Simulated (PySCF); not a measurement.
**How methods differ on the excitation energy of Rn**

Rn [Rn] (1S) → Rn [Xe] 4f14 5d10 6s1 6p6 6d1 (3D), as a difference of total energies. Computed with PySCF 2.14 in aug-cc-pwCVDZ-PP with ECP60MDF, with scalar relativity through the core potential. Correlated levels: valence and next inner shell: nothing frozen outside the core potential. The calculations carry no spin-orbit coupling.

| method | excitation energy (eV) |
| --- | --- |
| UHF | 28.149 |
| MP2 (valence and next inner shell) | 26.756 |
| SCS-MP2 (valence and next inner shell) | 26.507 |
| CCSD (valence and next inner shell) | 24.852 |
| CCSD(T) (valence and next inner shell) | 18.250 |

Q: How much does correlation contribute at CCSD(T) (valence and next inner shell)?

A: 18.250 − (28.149) = -9.899 eV, measured against UHF.

The upper state lies above the first ionisation limit, where it may autoionise and the basis confines it.

The promoted electron is Rydberg-like, and one or two diffuse shells describe it only roughly, which tends to raise the upper state.

The coupled-cluster amplitudes are large for the upper state (T1 above 0.03 or a double amplitude above 0.15), so a single reference is strained.
